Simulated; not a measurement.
Species: Ac52+. Configuration: [Kr] 4d1.

All-electron calculation, non-relativistic Kohn-Sham, r2SCAN, spin-polarised, spherical densities, point nucleus; open shells are filled with parallel spins first (spin-orbit coupling, left out, can overturn this in heavy ions); meta-GGA in the generalised Kohn-Sham scheme; relativity is left out, which matters for an element this heavy. Program: a radial shooting solver on a logarithmic mesh with Libxc functionals.

Energy parts (eV):
total: -591087.99
kinetic: 591030.00
electron-nucleus: -1288428.33
Hartree: 114515.27
exchange-correlation: -8204.93

Orbitals (lengths in bohr, moments of r in powers of bohr):
orbital  occ.  eigenvalue (eV)  <1/r>      <r^2>
1s up       1        -96587.66  88.43  0.0003860
1s down     1        -96587.65  88.43  0.0003860
2s up       1        -18909.98  20.97   0.005927
2s down     1        -18907.32  20.98   0.005927
2p up       3        -18364.33  21.00   0.004357
2p down     3        -18362.38  21.00   0.004357
3s up       1        -6633.916  8.398    0.03465
3s down     1        -6633.000  8.400    0.03463
3p up       3        -6379.248  8.344    0.03159
3p down     3        -6378.255  8.345    0.03157
3d up       5        -5913.887  8.258    0.02386
3d down     5        -5912.087  8.258    0.02386
4s up       1        -3227.392  4.249     0.1296
4s down     1        -3222.169  4.244     0.1298
4p up       3        -3109.771  4.197     0.1269
4p down     3        -3104.430  4.193     0.1270
4d up       1        -2902.746  4.102     0.1178
4d down     0        -2897.256  4.101     0.1179

The highest occupied level is 4d up at -2902.7 eV. Virial ratio -V/T = 2.00010. Summed over all electrons, <r^2> = 1.675 bohr^2, which gives a Langevin (diamagnetic) susceptibility term of -1.33 x 10^-6 cm^3/mol. The spin density at the nucleus is -0.930 e/bohr^3 (1s -0.091, 2s -2.961, 3s -2.864, 4s 4.986). The density falls to 0.001 e/bohr^3 at r = 0.87 bohr.

Run on one thread of a shared host, so times are rough (Intel(R) Xeon(R) Platinum 8488C): 0.11 s of CPU time, 0.12 s wall, 9 iterations on 2476 mesh points.
